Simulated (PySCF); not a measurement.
# Group charges in `CN(C)/C=C/C=O`

C5H9NO.
Atom-mapped SMILES: `[CH3:1][N:2]([CH3:3])/[CH:4]=[CH:5]/[CH:6]=[O:7]` (hydrogens: H8, H9, H10 on C1; H11, H12, H13 on C3; H14 on C4; H15 on C5; H16 on C6)

Geometry (PBE0-D3(BJ)/def2-SVP, Å), atoms numbered from 1 in this order:
```
atom  x, y, z in Å
C1    -1.0528    1.1680   -0.1082
N2    -0.4866   -0.1563   -0.1103
C3    -1.3883   -1.2803   -0.0822
C4     0.8372   -0.3221    0.0606
C5     1.7915    0.6414    0.2160
C6     3.1766    0.2260    0.3537
O7     3.5776   -0.9222    0.3381
H8    -1.0187    1.6302    0.8952
H9    -0.5015    1.8220   -0.8017
H10   -2.0997    1.1233   -0.4358
H11   -2.1002   -1.2343   -0.9225
H12   -0.8159   -2.2129   -0.1692
H13   -1.9694   -1.3214    0.8570
H14    1.1901   -1.3597    0.0667
H15    1.5594    1.7073    0.2520
H16    3.9019    1.0700    0.4875
```

Atomic charges (e) from the PBE0/pcSseg-1 density (PySCF):

```tsv
atom	Mulliken	IAO	Hirshfeld	ESP-fitted
C1	-0.0757	-0.3073	-0.0533	-0.3774
N2	-0.6521	-0.1194	-0.0218	+0.0988
C3	-0.0671	-0.2981	-0.0509	-0.3990
C4	+0.2697	+0.0181	+0.0314	+0.0597
C5	-0.4098	-0.3435	-0.1365	-0.5914
C6	+0.2842	+0.2342	+0.0844	+0.4967
O7	-0.4129	-0.4647	-0.2756	-0.5201
H8	+0.1261	+0.1420	+0.0463	+0.1432
H9	+0.1371	+0.1542	+0.0515	+0.1416
H10	+0.1253	+0.1517	+0.0546	+0.1545
H11	+0.1245	+0.1447	+0.0497	+0.1424
H12	+0.1292	+0.1589	+0.0607	+0.1427
H13	+0.1230	+0.1388	+0.0463	+0.1502
H14	+0.1325	+0.1678	+0.0537	+0.1682
H15	+0.1061	+0.1369	+0.0312	+0.1934
H16	+0.0599	+0.0859	+0.0285	-0.0035
```

Question: Cut each of the bonds C1–N2, C4–N2, C5–C4 and C6–C5 in turn and sum the charges on the side of the atom named first.

Answer: In e; the other side holds the opposite charge:

| bond cut | piece | atoms | Mulliken | IAO | Hirshfeld | ESP-fitted |
| --- | --- | --- | --- | --- | --- | --- |
| C1–N2 | CH3 | 4 | +0.313 | +0.141 | +0.099 | +0.062 |
| C4–N2 | C3H3O | 7 | +0.030 | -0.165 | -0.183 | -0.197 |
| C5–C4 | C2H2O | 5 | -0.372 | -0.351 | -0.268 | -0.425 |
| C6–C5 | CHO | 3 | -0.069 | -0.145 | -0.163 | -0.027 |

Extremes among these pieces. Mulliken: lowest C2H2O at C5, highest CH3 at C1; IAO: lowest C2H2O at C5, highest CH3 at C1; Hirshfeld: lowest C2H2O at C5, highest CH3 at C1; ESP-fitted: lowest C2H2O at C5, highest CH3 at C1.

Question: Do the schemes agree better on the pieces than on the single atoms at the cuts?

Answer: The spread between schemes averages 0.193 e for the pieces and 0.361 e for the atoms named first; it is smaller for the piece at 4 of the 4 cuts. On average they agree better on the pieces.

The structure is a single PBE0-D3(BJ)/def2-SVP conformer in the gas phase; no vibrational or solvent corrections.

Run time: the PBE0/pcSseg-1 NMR shielding run behind this (16 atoms in its input) took 17 s of wall time on one thread (processor not recorded).
